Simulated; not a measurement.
Neutral flerovium, configuration [Rn] 5f14 6d10 7s2 7p2 (a chosen configuration; the ground configuration is not known). Calculated with a radial shooting solver on a logarithmic mesh with Libxc functionals: Dirac Kohn-Sham, Wu-Cohen GGA, spin-unpolarised, spherical densities, finite nucleus; open shells fill j = l - 1/2 first; Fermi nuclear charge, rms radius 6.1 fm (estimated from 0.836 A^(1/3) + 0.57 fm).

Unscreened Slater integrals over Kohn-Sham orbitals (hartree). Large and small components are both included. Empty in this configuration: 7p3/2.

F0(7p1/2,7p1/2): 0.32402
F0(7p1/2,6d5/2): 0.38867
G3(7p1/2,6d5/2): 0.086176
F0(7p1/2,7s1/2): 0.35828
G1(7p1/2,7s1/2): 0.23239
F0(7p1/2,6d3/2): 0.39429
G1(7p1/2,6d3/2): 0.10185
F0(7p1/2,7p3/2): 0.24654
G2(7p1/2,7p3/2): 0.099074
F0(6d5/2,6d5/2): 0.55912
F2(6d5/2,6d5/2): 0.29576
F4(6d5/2,6d5/2): 0.19804
F0(6d5/2,7s1/2): 0.45912
G2(6d5/2,7s1/2): 0.16531
F0(6d5/2,6d3/2): 0.57988
F2(6d5/2,6d3/2): 0.30625
G2(6d5/2,6d3/2): 0.30422
G4(6d5/2,6d3/2): 0.20430
F0(6d5/2,7p3/2): 0.26883
F2(6d5/2,7p3/2): 0.073467
G1(6d5/2,7p3/2): 0.030580
G3(6d5/2,7p3/2): 0.023699
F0(7s1/2,7s1/2): 0.40776
F0(7s1/2,6d3/2): 0.46884
G2(7s1/2,6d3/2): 0.14454
F0(7s1/2,7p3/2): 0.25961
G1(7s1/2,7p3/2): 0.090369
F0(6d3/2,6d3/2): 0.60346
F2(6d3/2,6d3/2): 0.32096
F0(6d3/2,7p3/2): 0.27057
F2(6d3/2,7p3/2): 0.067206
G1(6d3/2,7p3/2): 0.021905
G3(6d3/2,7p3/2): 0.018286
F0(7p3/2,7p3/2): 0.20761
F2(7p3/2,7p3/2): 0.10553

Time and hardware: the run behind this needed 0.21 s of wall time on one thread of AMD EPYC 7R43. The host was shared with other jobs.
